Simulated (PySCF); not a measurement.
Ligand exchange on a metal centre used in film growth or etching (Mo F-CH3). All species are isolated molecules in the gas phase. One relaxed conformer stands for each flexible species; it need not be the lowest.

The HOMO from two functionals at the same geometries (BP86-D3(BJ)/def2-SVP), both in PySCF: PBE-D3(BJ)/def2-TZVP and B3LYP-D3(BJ)/def2-TZVP. B3LYP has the VWN-RPA correlation part, as in Gaussian. 

```json
[
 {"species": "0 of 6 F replaced by CH3 ([Mo(F)6])", "B3LYP-D3(BJ)/def2-TZVP (eV)": "-12.51"},
 {"species": "1 of 6 F replaced by CH3 ([Mo(F)5(CH3)])", "B3LYP-D3(BJ)/def2-TZVP (eV)": "-9.59"},
 {"species": "2 of 6 F replaced by CH3 ([Mo(F)4(CH3)2])", "B3LYP-D3(BJ)/def2-TZVP (eV)": "-8.72"},
 {"species": "3 of 6 F replaced by CH3", "B3LYP-D3(BJ)/def2-TZVP (eV)": "-8.41"}
]
```

Task: What does PBE-D3(BJ)/def2-TZVP give for each?

Result: 
- 0 of 6 F replaced by CH3 ([Mo(F)6]): -10.68
- 1 of 6 F replaced by CH3 ([Mo(F)5(CH3)]): -8.21
- 2 of 6 F replaced by CH3 ([Mo(F)4(CH3)2]): -7.43
- 3 of 6 F replaced by CH3: -7.17
Over these rows, drawn at random from the members with no instability flagged (it was tested for open shells, ions and some series alone), PBE minus B3LYP-D3(BJ): mean +1.43 eV, from +1.24 eV to +1.83 eV.
